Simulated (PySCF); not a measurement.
Correlation energy of Pt²⁺ (platinum, charge +2)

[Xe] 4f14 5d8, high-spin 3F determinant. All numbers are calculated (PySCF 2.14, the spin-free X2C one-electron Hamiltonian (Gaussian nucleus), in x2c-TZVPPall with one added diffuse shell each of s, p, d, f type (12s8p8d4f1g, 113 functions)). Frozen: [Xe] 4f14; 8 electrons correlated.

```csv
level,correlation energy (mhartree)
CCSD,-186.48
(T),-5.27
CCSD(T),-191.75
```

Diagnostics: T1 = 0.0027, D1 = 0.0041, largest double amplitude 0.034.

Spin-orbit coupling, absent here, splits the open shell strongly.

Cost of the coupled-cluster step: of the order of 40 core-seconds, for 8 correlated electrons.
